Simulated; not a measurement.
Reactions of CH$_{5}$FOSn (`FC[O][SnH3]`).

Program: an electronic-structure code. Geometries: PBE0-D4/def2-TZVP. ΔE: electronic, gas phase. CBS: MP2 limit from def2 TZ/QZ plus the TZ coupled-cluster correction, frozen cores. This one scheme is used for every species. DFT in def2-TZVPP. Elements past krypton have def2 core potentials. For Ga, Sn outer-core shells are correlated without core-valence functions, which leaves a few kJ/mol of doubt a bond. Scalar relativity is left out up to krypton. One conformer a species, not always the lowest.

```
                                                                 reaction  ωB97X-V (kJ/mol)  ωB97M-V (kJ/mol)  HF/CBS(def2) (kJ/mol)
                  `FC[O][SnH3]` + `CC(F)Cl` → `C[C](F)(Cl)[SnH3]` + `OCF`                65                61                     86
                            `FC[O][SnH3]` + SiH₄ → `[SiH3][SnH3]` + `OCF`                 0                -3                      8
                          `FC[O][SnH3]` + `CCC` → `CC[CH2][SnH3]` + `OCF`                53                49                     63
                    `FC[O][SnH3]` + `[SiH3]S` → `[SiH3][S][SnH3]` + `OCF`               -40               -43                    -40
                     `FC[O][SnH3]` + `OC(F)F` → `FCOC(F)F` + `[OH][SnH3]`                21                22                     19
                          `FC[O][SnH3]` + `N=CS` → `N=C[S][SnH3]` + `OCF`               -27               -30                    -25
                          `FC[O][SnH3]` + `O=CO` → `O=C[O][SnH3]` + `OCF`               -21               -22                    -20
`FC[O][SnH3]` + `[CH3][GaH][N]=C=O` → `O=C=[N][SnH3]` + `[CH3][GaH][O]CF`                -3                -4                      0
                            `FC[O][SnH3]` + CH₃SH → `CSCF` + `[OH][SnH3]`                 0                -3                     11
```

**Question.** Give the CCSD(T)/CBS values in the same order. (Estimate.)

**Answer.** The program gave: 60, -3, 47, -46, 20, -34, -24, -2, -6 kJ/mol.

Largest T1 diagnostic: 0.017, for `O=C[O][SnH3]`.

Wall times of runs on species here (5 to 14 atoms): PBE0-D4/def2-TZVPP single point (22 runs), 0.35 to 5.5 s each on 2 to 4 threads; B97M-V/def2-TZVPP single point (17 runs), 0.9 to 15 s each on 2 to 4 threads; PBE0-D4/def2-TZVP relaxation (22 runs), 2 to 87 s each on 2 to 4 threads, plus one NVIDIA H100 GPU for one of the runs; PBE0-D4/def2-TZVP vibrational analysis (17 runs), 7.5 s to 2.8 min each on 2 to 4 threads. They ran on various AMD EPYC, Arm Neoverse and Intel Xeon processors (where recorded). Some hosts and some GPUs were shared, so the times are rough. The program was a development build.
